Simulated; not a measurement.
`CN[SiH2][SiH3]` + `O[SiH3]` → `[SiH3]O[SiH2][SiH3]` + CH₃NH₂ at 298.15 K and 1 bar (ligand exchange at the Si–N bond).

Program: an electronic-structure code. Geometries: PBE0-D4/def2-TZVP. ΔE: electronic, gas phase. CCSD(T)/CBS is the MP2 limit (def2-TZVPP, def2-QZVPP) plus CCSD(T) − MP2 in def2-TZVPP, frozen cores. One conformer a species, not always the lowest.

| species | CCSD(T)/CBS energy (Eh) | H − E (kJ/mol) | S (J/(mol·K)) |
| --- | --- | --- | --- |
| `CN[SiH2][SiH3]` | -676.32808 | 275.4 | 365.2 |
| `O[SiH3]` | -366.69042 | 113.5 | 257.8 |
| `[SiH3]O[SiH2][SiH3]` | -947.28799 | 213.1 | 395.0 |
| CH₃NH₂ | -95.75281 | 180.0 | 240.4 |

H − E and S are ideal-gas, rigid-rotor, harmonic terms from PBE0-D4/def2-TZVP, for one conformer and one mirror image of each species. 1 Eh = 2625.50 kJ/mol, R = 8.31446 J/(mol·K).

**Question.** By hand: ΔE, ΔH, ΔS and ΔG.

**Answer.** ΔE = (-947.28799) + (-95.75281) − (-676.32808) − (-366.69042) = -0.02230 Eh = -58.5 kJ/mol. Δ(H − E) = 213.1 + 180.0 − 275.4 − 113.5 = 4.2, so ΔH = -54.3 kJ/mol. ΔS = 395.0 + 240.4 − 365.2 − 257.8 = 12.4 J/(mol·K). ΔG = -54.3 − 298.15 × (12.4)/1000 = -58.0 kJ/mol.

**Question.** By hand: the equilibrium constant, and the temperature at which ΔG would vanish if ΔH and ΔS stayed fixed.

**Answer.** log₁₀ K = −ΔG/(RT ln 10) = 10.2. ΔH and −TΔS have one sign here, so there is no such temperature.

The number of gas molecules stays the same, so ΔS is small and ΔH decides. A doubt of 5 kJ/mol in ΔE shifts log₁₀ K by 0.9 here. Other conformers and mirror images would add mixing entropy, several J/(mol·K) or more a flexible species. Modes under 60 cm⁻¹, often nearly free rotors, make the harmonic entropy too high. These are equilibria of isolated gas molecules and say nothing of rates. Largest T1 diagnostic: 0.012 (customary marks: 0.02 for closed shells, 0.045 for open ones).

ΔS is within the doubt of such terms, so its sign, and with it that verdict, could turn.

Wall times of runs on species here (6 to 13 atoms): PBE0-D4/def2-TZVPP single point (4 runs), 1 to 2.7 s each; MP2/def2-QZVPP single point (4 runs), 4.3 to 19 s each; PBE0-D4/def2-TZVP relaxation (4 runs), 4.4 s to 3.1 min each; CCSD(T)/def2-TZVPP single point (4 runs), 5.5 to 74 s each; PBE0-D4/def2-TZVP vibrational analysis (4 runs), 22 s to 2.3 min each. They ran on 2 to 4 threads (processor not recorded). The program was a development build.
